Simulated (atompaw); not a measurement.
## Scattering properties, PAW (atompaw) potential for actinium

atompaw 4.2.0.5 input, output lines left out:

```
Ac 89
LDA-PW scalarrelativistic loggrid 2001 logderivrange -5 5 251
7 7 6 4 0 0
7 0 1.5
7 1 0
6 2 1.5
0 0 0
c
c
c
c
c
v
v
c
c
c
c
v
v
c
c
c
v
c
3
3.00 2.90 2.85 2.95
n
n
y
0.15
n
y
0.15
y
1.75
n
custom rrkj gramschmidtortho sinc
bessel
2.60
3.00
2.80
3.00
3.00
3.00
2.80
3.00
```

The phase is arctan(r·u′/u) with u = r·R(r), unwrapped; energies in Ry, scanned from -5 to 5 Ry. A pole is an energy at which the radial function vanishes at the test radius. The pseudo phase is shifted by a multiple of π to meet the all-electron one at the reference energy, and phase errors are pseudo minus all-electron; the curves can meet again beyond the range given. Levels narrower than the energy grid can be missing from the lists of poles.

```
channel  radius (bohr)  reference energy (Ry)  poles, all-electron  poles, pseudo  unbroken range about the reference energy with phases within 0.05 rad  phase error 1 Ry above the reference energy (rad)
      s           3.01                  -0.29          -2.86, 3.05    -2.86, 2.45                                                              below 2.4                                             -0.029
      p           3.01                  -0.09          -1.09, 4.83    -1.09, 3.38                                                              below 1.2                                             -0.014
      d           3.01                  -0.16                 1.17           1.17                                                              below 3.2                                             -0.000
      f           3.01                   0.15           0.28, 4.34           0.28                                                              below 4.2                                             +0.005
```

Phases in the d channel:

```tsv
E (Ry)	all-electron	pseudo
-5.00	1.415	1.415
-4.52	1.406	1.405
-4.04	1.395	1.395
-3.56	1.381	1.381
-3.08	1.364	1.364
-2.60	1.341	1.341
-2.12	1.309	1.309
-1.64	1.258	1.257
-1.16	1.162	1.162
-0.68	0.916	0.916
-0.20	-0.153	-0.153
0.28	-1.223	-1.223
0.76	-1.476	-1.476
1.24	-1.584	-1.584
1.72	-1.656	-1.657
2.20	-1.724	-1.727
2.68	-1.811	-1.820
3.16	-1.964	-1.998
3.64	-2.384	-2.583
4.12	-3.630	-3.944
4.60	-4.282	-4.392
```

The atompaw run behind this took 9.7 s (wall time) on one thread (processor not recorded).
